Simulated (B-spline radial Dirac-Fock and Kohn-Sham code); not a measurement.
# Scattering functions of Br⁷⁺

System: Br⁷⁺ in the configuration [Ar] 3d10, inside a Watson sphere of charge -7 and radius 2 Å (a model of the Madelung potential; inside it an electron's potential energy is raised by 50.4 eV).

Method: Dirac-Fock orbitals of the configuration average with a finite nucleus. Computed with a B-spline atomic structure program. f₀ is the Fourier transform of the spherical electron density, S the Waller-Hartree incoherent function, and s = sin θ/λ.

```
s (Å⁻¹)      f₀       S
      0  28.000   0.000
   0.05  27.869   0.122
    0.1  27.480   0.477
   0.15  26.852   1.043
    0.2  26.011   1.782
   0.25  24.991   2.651
    0.3  23.831   3.610
   0.35  22.573   4.618
    0.4  21.255   5.644
   0.45  19.915   6.664
    0.5  18.585   7.662
    0.6  16.057   9.553
    0.7  13.819  11.276
    0.8  11.935  12.827
    0.9  10.411  14.211
      1   9.211  15.438
    1.1   8.282  16.520
    1.2   7.569  17.472
    1.4   6.581  19.046
    1.6   5.920  20.284
    1.8   5.397  21.289
      2   4.923  22.128
    2.5   3.817  23.724
      3   2.894  24.798
    3.5   2.226  25.511
      4   1.789  25.995
      5   1.336  26.610
      6   1.123  27.012
```

f₀ starts at the number of electrons, 28, and has fallen to half at s ≈ 0.69 Å⁻¹. The sum of ⟨r²⟩ over the electrons is 7.162 bohr².
